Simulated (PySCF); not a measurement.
PySCF was given this input:
```python
from pyscf import gto, scf, dft

mol = gto.M(
    atom='''
Si    0.00172380    0.00046639    0.05606838
H    -0.01025152    1.41163100   -0.27334508
H     1.21691602   -0.70748096   -0.29344641
H    -1.23079768   -0.71067955   -0.21816587
''',
    basis='6-311g**',
    spin=1,
    verbose=4,
)

mf = dft.UKS(mol)
mf.xc = 'b3lyp'
mf.disp = 'd3zero'
mf.kernel()
```

What does this run give for the <S^2>, Mulliken (on the basis functions themselves) charges in atom order, dipole moment, number of basis functions?


<S^2>: 0.752
Mulliken (on the basis functions themselves) charges in atom order: Si1 0.31, H2 -0.10, H3 -0.10, H4 -0.10
dipole moment: 0.06 D
number of basis functions: 44

These values belong to the state on which the SCF converged, which isn't shown to be the lowest.
